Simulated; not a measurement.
Reaction (substitution at a C–Ga bond): `C[O][GaH][CH3]` + `NB(F)[SiH2]Cl` → `CNB(F)[SiH2]Cl` + `C[O][GaH2]`

Calculated with an electronic-structure code (gas phase, PBE0-D4/def2-TZVP geometries, no zero-point term in ΔE). CBS: MP2 limit from def2 TZ/QZ plus the TZ coupled-cluster correction, frozen cores. DFT in def2-TZVPP. B3LYP here is the variant with VWN-RPA as its local correlation; programs differ in this. For Ga outer-core shells are correlated without core-valence functions, which leaves a few kJ/mol of doubt a bond. Scalar relativity is left out up to krypton. One conformer a species, not always the lowest.

`C[O][GaH][CH3]`:

Z-matrix (Å, degrees):
```
C
O 1 1.399
H 1 1.097 2 110.2
H 1 1.097 2 110.2 3 -118.6
H 1 1.099 2 113.5 3 120.7
Ga 2 1.790 1 124.2 3 -120.6
C 6 1.962 2 117.5 1 -0.0
H 6 1.559 2 112.0 1 -180.0
H 7 1.090 6 111.4 2 178.9
H 7 1.093 6 110.4 2 -60.5
H 7 1.093 6 110.5 2 58.2
```

`NB(F)[SiH2]Cl`:

```xyz
9

N     1.437   -0.708    0.250
B     0.489    0.214    0.667
F     0.718    0.937    1.775
Si   -1.231    0.484   -0.372
Cl   -1.200   -0.817   -1.990
H     1.306   -1.270   -0.573
H     2.303   -0.868    0.741
H    -2.448    0.170    0.420
H    -1.373    1.858   -0.918
```

`CNB(F)[SiH2]Cl`:

Z-matrix (Å, degrees):
```
C
N 1 1.447
H 1 1.093 2 111.2
H 1 1.093 2 111.2 3 120.8
H 1 1.089 2 109.3 3 -119.6
B 2 1.385 1 126.8 3 119.7
H 2 1.009 1 115.4 3 -60.3
Si 6 2.024 2 120.3 1 179.9
F 6 1.345 2 119.8 1 -0.0
Cl 8 2.080 6 107.4 2 0.2
H 8 1.486 6 113.6 2 -117.8
H 8 1.486 6 113.6 2 118.2
```

`C[O][GaH2]`:

Cartesian coordinates in Å:
```
C 0.995 0.717 0.033
O -0.328 0.544 0.463
Ga -1.339 -0.856 0.022
H 1.086 1.651 -0.533
H 1.352 -0.101 -0.608
H 1.665 0.783 0.898
H -0.660 -1.922 -0.901
H -2.771 -0.816 0.626
```

```csv
level,ΔE (kcal/mol),difference from CCSD(T)/CBS
PBE-D4,14.8,-1.6
r2SCAN-D4,15.6,-0.8
PBE0-D4,15.0,-1.4
B3LYP-D4,14.7,-1.7
ωB97X-V,14.5,-1.9
ωB97M-V,15.4,-1.0
B2PLYP,15.3,-1.1
PBE,14.8,-1.6
r2SCAN,15.6,-0.8
PBE0,15.0,-1.4
B3LYP,14.7,-1.7
HF/def2-TZVPP,13.6,-2.8
MP2/def2-TZVPP,16.9,0.5
SCS-MP2/def2-TZVPP,15.5,-0.9
CCSD/def2-TZVPP,15.6,-0.8
CCSD(T)/def2-TZVPP,15.6,-0.8
HF/def2-QZVPP,13.4,-3.0
MP2/def2-QZVPP,17.2,0.8
SCS-MP2/def2-QZVPP,15.8,-0.6
HF/CBS(def2),13.3,-3.1
MP2/CBS(def2),17.6,1.2
CCSD/CBS(def2),16.3,-0.1
CCSD(T)/CBS,16.4,0
```

Largest T1 diagnostic among the species: 0.015.

In def2-TZVPP, CCSD(T) changes the Hartree–Fock value by +2.0 kcal/mol (the triples alone add +0.1 kcal/mol) and MP2 changes it by +3.2 kcal/mol.

CCSD(T)/CBS has its own doubt, a few kJ/mol and more with outer-core shells, so smaller differences from it don't rank the levels.

Wall times of runs on species here (8 to 12 atoms): PBE-D4/def2-TZVPP single point (4 runs), 2.2 to 3.9 s each on 2 to 4 threads, plus one NVIDIA H100 GPU for one of the runs; B3LYP-D4/def2-TZVPP single point (4 runs), 4 to 6.5 s each on 2 to 4 threads, plus one NVIDIA H100 GPU for one of the runs; wB97X-V/def2-TZVPP single point (4 runs), 5.5 to 14 s each on 2 to 4 threads, plus one NVIDIA H100 GPU for one of the runs; B97M-V/def2-TZVPP single point (2 runs), 9.5 to 18 s each on 2 to 4 threads; PBE0-D4/def2-TZVP relaxation (4 runs), 15 to 72 s each on 2 to 4 threads, plus one NVIDIA H100 GPU for one of the runs; PBE0-D4/def2-TZVP vibrational analysis (2 runs), 2.4 to 2.7 min each on 2 to 4 threads. They ran on AMD EPYC 7R13 or Arm Neoverse V1 (where recorded). Some hosts and some GPUs were shared, so the times are rough. The program was a development build.
